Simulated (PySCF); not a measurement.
## B(NCMe)F3, C$_{2}$H$_{3}$BF$_{3}$N

Geometry:
```tsv
atom	x (Å)	y (Å)	z (Å)
B1	0.000	0.006	-2.167
N2	-0.037	0.020	-0.481
C3	-0.017	0.007	0.661
C4	0.003	-0.007	2.078
H5	-1.019	-0.044	2.454
H6	0.494	0.895	2.442
H7	0.551	-0.885	2.423
F8	1.318	0.004	-2.437
F9	-0.647	1.136	-2.497
F10	-0.645	-1.133	-2.475
```

Method: PySCF, GIAO X3LYP/def2-SVP magnetisability, rotational g tensor and spin-rotation constants, non-relativistic, gas phase. Geometry: GFN2-xTB.

(1) What are the magnetisability and the molar susceptibility?

(2) Split it along the inertial axes a, b, c into diamagnetic and paramagnetic parts about the centre of mass, with the quadrupole moment.

(3) And the rotational g tensor?

Results:

(1) Isotropic -927 × 10⁻³⁰ J/T², or -55.8 × 10⁻⁶ cm³/mol; principal values -1031, -875, -874 × 10⁻³⁰ J/T², anisotropy 156 × 10⁻³⁰ J/T² (root of half the summed squared differences of the principal values). The susceptibility is in cgs units.

(2) 
| axis | χ (10⁻⁶ cm³/mol) | diamagnetic (10⁻⁶ cm³/mol) | paramagnetic (10⁻⁶ cm³/mol) | summed x² of all electrons (Å²) | quadrupole Θ (D Å) |
| --- | --- | --- | --- | --- | --- |
| a | -62.1 | -279.6 | 217.5 | 181.4 | +17.76 |
| b | -52.7 | -909.2 | 856.6 | 32.9 | -8.88 |
| c | -52.7 | -909.2 | 856.6 | 32.9 | -8.88 |

Anisotropies 2χaa − χbb − χcc = -18.8 and 2χbb − χaa − χcc = +9.4 × 10⁻⁶ cm³/mol. Θ is traceless in Buckingham's convention.

(3) 
```tsv
axis	rotational constant (GHz)	g	nuclear part	electronic part
a	5.0049	-0.0176	0.4937	-0.5113
b	1.3641	-0.0008	0.5482	-0.5489
c	1.3641	-0.0008	0.5481	-0.5489
```
Prolate top; isotopes 11B, 12C, 19F, 1H, 14N; no vibrational averaging.

Time and hardware: the PySCF run behind this (10 atoms in its input) needed 9.5 s of wall time on one thread of Arm Neoverse V1, with a peak memory of 0.5 GiB. The host was shared, so the time is rough.
